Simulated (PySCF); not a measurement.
H2O4P, charge -1, singlet, geometry from GFN2-xTB (a state made from the parent by changing its charge); PySCF with PBE0/def2-SV(P).

PySCF was given this input:
```python
from pyscf import gto, scf, dft

mol = gto.Mole()
mol.atom = '''
    O    -0.73258577   -0.86330336   -1.09622209
    P    -0.17192391   -0.04474574    0.00845630
    O    -0.95567887    0.42390753    1.17926153
    O     0.57216228    1.30036219   -0.64777800
    O     1.18919144   -0.84194384    0.56114357
    H     0.58656079    1.86826353    0.11749772
    H     1.40758525   -1.34925754   -0.21558233
'''
mol.basis = 'def2-sv(p)'
mol.charge = -1
mol.verbose = 5
mol.build()

mf = dft.UKS(mol)
mf.xc = 'pbe0'
mf.kernel()
mf.analyze()
```

What the program printed (banner, timings and long lists left out):

```
PySCF version 2.14.0

[INPUT] verbose = 5
[INPUT] max_memory = 4000
[INPUT] num. atoms = 7
[INPUT] num. electrons = 50
[INPUT] charge = -1
[INPUT] spin (= nelec alpha-beta = 2S) = 0
[INPUT] symmetry False subgroup None
[INPUT] Mole.unit = angstrom
[INPUT] Symbol           X                Y                Z      unit          X                Y                Z       unit  Magmom
[...]
[INPUT] ---------------- BASIS SET ----------------
[INPUT] l, kappa, [nprim/nctr], expnt,             c_1 c_2 ...
[INPUT] P
[...]
                                1203.681359       0.043007628959
                                273.44227031      0.19363986252
                                76.655541517      0.49651693399
                                23.516927435      0.44983262479
[...]
                                4.2770343323      -0.57649840368
                                1.6940256888      -0.54239583865
[...]
                                51.27415503       0.065409765745
                                15.921595892      0.24033730279
                                5.5069913481      0.46318321788
                                1.9537719426      0.37392563382
[...]
[INPUT] H
[...]
                                1.9622572         0.13796524
                                0.44453796        0.47831935
[...]
[INPUT] O
[...]
                                340.87010191      -0.03989003923
                                77.363135167      -0.17853911985
                                21.47964494       -0.46427684959
                                6.6589433124      -0.44309745172
[...]
                                3.863550544       0.23094120765
                                1.0480920883      0.51375311064
[...]
nuclear repulsion = 266.795789256003
number of shells = 36
number of NR pGTOs = 140
number of NR cGTOs = 78
basis = def2-sv(p)
ecp = {}

******** <class 'pyscf.dft.uks.UKS'> ********
method = UKS
initial guess = minao
damping factor = 0
level_shift factor = 0
DIIS = <class 'pyscf.scf.diis.CDIIS'>
diis_start_cycle = 1
diis_space = 8
diis_damp = 0
SCF conv_tol = 1e-09
SCF conv_tol_grad = None
SCF max_cycles = 50
direct_scf = True
direct_scf_tol = 1e-13
number electrons alpha = 25  beta = 25
XC library pyscf.dft.libxc version 7.1.2
    S. Lehtola, C. Steigemann, M. J. T. Oliveira, and M. A. L. Marques,  SoftwareX 7, 1–5 (2018)
XC functionals = pbe0
    C. Adamo and V. Barone,  J. Chem. Phys. 110, 6158 (1999)
[...]
converged SCF energy = -642.791329331495  <S^2> = 3.1299408e-12  2S+1 = 1
Total Energy =                        -642.791329331494808
[...]
spin_pop of  2 O 3px      -0.00000
spin_pop of  2 O 3py      -0.00000
spin_pop of  2 O 3pz      -0.00000
spin_pop of  2 O 3dxy     -0.00000
spin_pop of  2 O 3dyz     -0.00000
spin_pop of  2 O 3dz^2    -0.00000
spin_pop of  2 O 3dxz      0.00000
spin_pop of  2 O 3dx2-y2   -0.00000
spin_pop of  3 O 1s       -0.00000
spin_pop of  3 O 2s       -0.00000
spin_pop of  3 O 3s       -0.00000
spin_pop of  3 O 2px      -0.00000
spin_pop of  3 O 2py       0.00000
spin_pop of  3 O 2pz       0.00000
spin_pop of  3 O 3px      -0.00000
spin_pop of  3 O 3py      -0.00000
spin_pop of  3 O 3pz      -0.00000
spin_pop of  3 O 3dxy     -0.00000
spin_pop of  3 O 3dyz      0.00000
spin_pop of  3 O 3dz^2     0.00000
spin_pop of  3 O 3dxz     -0.00000
spin_pop of  3 O 3dx2-y2   -0.00000
spin_pop of  4 O 1s       -0.00000
spin_pop of  4 O 2s       -0.00000
spin_pop of  4 O 3s       -0.00000
spin_pop of  4 O 2px      -0.00000
spin_pop of  4 O 2py       0.00000
spin_pop of  4 O 2pz       0.00000
spin_pop of  4 O 3px      -0.00000
spin_pop of  4 O 3py      -0.00000
spin_pop of  4 O 3pz      -0.00000
spin_pop of  4 O 3dxy     -0.00000
spin_pop of  4 O 3dyz      0.00000
spin_pop of  4 O 3dz^2     0.00000
spin_pop of  4 O 3dxz     -0.00000
spin_pop of  4 O 3dx2-y2   -0.00000
spin_pop of  5 H 1s       -0.00000
spin_pop of  5 H 2s       -0.00000
spin_pop of  6 H 1s       -0.00000
spin_pop of  6 H 2s       -0.00000
 ** Mulliken Spin Density (per atom)  **
spin density of  0 O =      0.00000
spin density of  1 P =     -0.00000
spin density of  2 O =      0.00000
spin density of  3 O =      0.00000
spin density of  4 O =      0.00000
spin density of  5 H =     -0.00000
spin density of  6 H =     -0.00000
 ** Mulliken pop alpha/beta on meta-lowdin orthogonal AOs **
 ** Mulliken pop       alpha | beta **
In total            25.00000 | 25.00000
 ** Mulliken atomic charges   ( Nelec_alpha | Nelec_beta ) **
charge of  0O =     -0.90060  (     4.45030      4.45030 )
charge of  1P =      1.64086  (     6.67957      6.67957 )
charge of  2O =     -0.90060  (     4.45030      4.45030 )
charge of  3O =     -0.71642  (     4.35821      4.35821 )
charge of  4O =     -0.71642  (     4.35821      4.35821 )
charge of  5H =      0.29659  (     0.35170      0.35170 )
charge of  6H =      0.29659  (     0.35171      0.35171 )

WARN: System has nonzero charge -1; the dipole moment is origin-dependent.
Location of origin: [0. 0. 0.]

Dipole moment(X, Y, Z, Debye):  2.82940,  0.73639, -0.13916
```
